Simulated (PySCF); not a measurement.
Screening by computed properties: pick the candidate that meets the target.

Each SMILES stands for a single optimised conformer of the isolated species, non-relativistic unless stated. Electronic properties by PySCF.

The conformers computed, where there is a choice (atom-mapped SMILES and torsion angles):
- `[CH3:1][C@H:2]([F:3])[C@@H:4]1[O:5][CH:6][CH2:7][O:8]1`: C1–C2–C4–O5 33°
- `[CH3:1][C:2]([F:3])/[C:4]([CH3:5])=[CH:6]\[Cl:7]`: C1–C2–C4–C5 180°
- `[CH3:1][CH:2][O:3][C@@H:4]1[O:5][CH2:6][C@H:7]1[F:8]`: C1–C2–O3–C4 169°, C2–O3–C4–O5 -74°
- `[CH2:1]=[C:2]([F:3])[C@H:4]([CH3:5])[CH:6][Cl:7]`: C1–C2–C4–C5 -132°, C2–C4–C6–Cl7 -84°
- `[CH3:1]/[CH:2]=[C:3](\[CH3:4])[S:5][SiH:6][NH2:7]`: C2–C3–S5–Si6 -114°, C3–S5–Si6–N7 160°, H–N7–Si6–S5 172°, H–N7–Si6–S5 30°

Question: Wanted: smallest rotational constant below 1 GHz (GFN2-xTB) and isotropic g value above 2.0032 (unrestricted B3LYP/pcH-1, mean-field spin–orbit), at GFN2-xTB geometries. Which candidate meets both?
A. `C[C@@H]1[C](F)C[C@H]1Cl` [radical]
B. `C=C(F)[C@H](C)[CH]Cl` [radical]
C. `C/C=C(\C)S[SiH]N` [radical]
D. `O1C[C@H]([C@@H]1O[CH]C)F` [radical]
E. `C[C@H](F)[C@@H]1O[CH]CO1` [radical]
F. `C[C](F)/C(C)=C\Cl` [radical]

Answer: C. Computed values:
```csv
species,smallest rotational constant,isotropic g value
C/C=C(\C)S[SiH]N [radical],0.835 GHz,2.00438
O1C[C@H]([C@@H]1O[CH]C)F [radical],0.970 GHz,2.00308
C[C](F)/C(C)=C\Cl [radical],1.052 GHz,2.00539
C[C@@H]1[C](F)C[C@H]1Cl [radical],1.109 GHz,2.00388
C=C(F)[C@H](C)[CH]Cl [radical],1.174 GHz,2.00600
C[C@H](F)[C@@H]1O[CH]CO1 [radical],1.455 GHz,2.00323
```

Time and hardware: 6 timed runs behind this (inputs of 14 to 17 atoms) took 48 s to 2 min of wall time each (median 77 s), on one thread of various AMD EPYC and Arm Neoverse processors. The hosts were shared, so the times are rough.
